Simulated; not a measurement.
Program: an electronic-structure code. Geometries: PBE0-D4/def2-TZVP. ΔE: electronic, gas phase. CCSD(T)/CBS is the MP2 limit (def2-TZVPP, def2-QZVPP) plus CCSD(T) − MP2 in def2-TZVPP, frozen cores. Functionals use def2-TZVPP. HSE06 is defined as in plane-wave codes. For Ga outer-core shells are correlated without core-valence functions, which leaves a few kJ/mol of doubt a bond. Scalar relativity is left out up to krypton. Each species was taken in one conformer, which may not be the lowest. Close contacts that the SMILES don't draw, and that count in the energies: O···Ga 2.22 Å in `C[C](C)([GaH2])CO`.

Consider the formal exchange of groups at a Ga–C bond: `C[C](C)([GaH2])CO` + `CN1BC1` → `[GaH2][N]1BC1` + `CC(C)(C)CO`.

(1) Is it downhill or uphill in electronic energy at CCSD(T)/CBS, and by how much? (An estimate is asked.)

(2) What do these levels give: revPBE-D4, r2SCAN-D4, HSE06-D4, BHLYP-D4, revPBE, BLYP, r2SCAN, MP2/def2-SVP, CCSD(T)/def2-SVP, HF/def2-TZVPP, CCSD(T)/def2-TZVPP, SCS-MP2/def2-QZVPP? (Best estimate.)

Largest T1 diagnostic among the species: 0.014.

Results:

(1) Computed: Downhill: ΔE = -21.0 kcal/mol.

(2) The calculation gave: revPBE-D4 -18.6, r2SCAN-D4 -20.6, HSE06-D4 -19.3, BHLYP-D4 -21.7, revPBE -18.8, BLYP -20.3, r2SCAN -20.7, MP2/def2-SVP -21.2, CCSD(T)/def2-SVP -20.3, HF/def2-TZVPP -25.6, CCSD(T)/def2-TZVPP -21.4, SCS-MP2/def2-QZVPP -22.3 kcal/mol.

The D4 term adds +0.8 kcal/mol with B3LYP and +0.4 kcal/mol with PBE0; it sums over pairs of atoms, weighted by their polarisabilities, and B3LYP, whose exchange is more repulsive, gets the larger term. From PBE to PBE0 (25 % exact exchange), in def2-TZVPP and without D4, ΔE moves by −1.2 kcal/mol. In def2-TZVPP, CCSD(T) changes the Hartree–Fock value by +4.2 kcal/mol (the triples alone add +0.5 kcal/mol) and MP2 changes it by +3.7 kcal/mol.

B3LYP here is the variant with VWN-RPA as its local correlation; programs differ in this.

Wall-clock times of runs on species here (9 to 18 atoms): revPBE-D4/def2-TZVPP single point (4 runs), 1.8 to 11 s each on 2 threads, plus one NVIDIA H100 GPU for 2 of the runs; BHLYP-D4/def2-TZVPP single point (4 runs), 2.2 to 5 s each on 2 threads, plus one NVIDIA H100 GPU for 2 of the runs; MP2/def2-QZVPP single point (4 runs), 4.8 to 29 s each on 2 threads, plus one NVIDIA H100 GPU for 2 of the runs; PBE0-D4/def2-TZVP vibrational analysis (2 runs), 1.7 to 3.1 min each on 2 threads. They ran on various AMD EPYC and Arm Neoverse processors. The hosts and some GPUs were shared, so the times are rough. The program was a development build.
